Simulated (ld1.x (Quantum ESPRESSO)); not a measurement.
## Pseudopotential generation for Pt (Z = 78): ultrasoft, PW91, scalar-relativistic.

* Element: Pt
* Generator: ld1.x (Quantum ESPRESSO) 7.5
* Type: ultrasoft
* Functional: PW91
* Relativity: scalar-relativistic
* Frozen core: [Xe] 4f14
* Valence charge: 10
* Reference configuration: 5d9 6s1 6p0
* Partial waves: 6s (bound): rcut 1.75, rcutus 1.90 bohr; 6s channel at 2.55 Ry: rcut 1.75, rcutus 1.90 bohr; 6p (bound, empty): rcut 2.00, rcutus 2.65 bohr; 6p channel at 0.65 Ry: rcut 2.00, rcutus 2.65 bohr; 5d (bound): rcut 1.25, rcutus 1.45 bohr; 5d channel at 4.05 Ry: rcut 1.25, rcutus 1.45 bohr
* Local potential: all-electron potential smoothed inside 2.50 bohr (lloc = -1)
* Core correction: none
* Augmentation charge: built from norm-conserving waves at rcut, not smoothed further

All-electron outer shells of the reference configuration (PW91, scalar-relativistic, ld1.x):

```json
{"shell": "4f", "level (eV)": "-70.18", "outermost node (bohr)": "–", "outermost maximum (bohr)": "0.38"}
{"shell": "5p", "level (eV)": "-56.09", "outermost node (bohr)": "0.53", "outermost maximum (bohr)": "0.98"}
{"shell": "5d", "level (eV)": "-6.20", "outermost node (bohr)": "0.57", "outermost maximum (bohr)": "1.26"}
{"shell": "6s", "level (eV)": "-5.73", "outermost node (bohr)": "1.14", "outermost maximum (bohr)": "2.38"}
{"shell": "6p", "level (eV)": "-0.91", "outermost node (bohr)": "1.36", "outermost maximum (bohr)": "3.69"}
```

**Question.** Does the generator finish with these settings?

**Answer.** No. ld1.x (Quantum ESPRESSO) 7.5 stopped with "run_pseudo: Errors in PS-KS equation": the pseudo-atom solver did not find the valence states with the expected number of nodes, which is the usual sign of a ghost state. Before that it printed "Warning: n=1, l=0 expected 0 nodes, found 1".

Time and hardware: the calculation behind this lasted 0.95 s of wall time on one thread (processor not recorded).
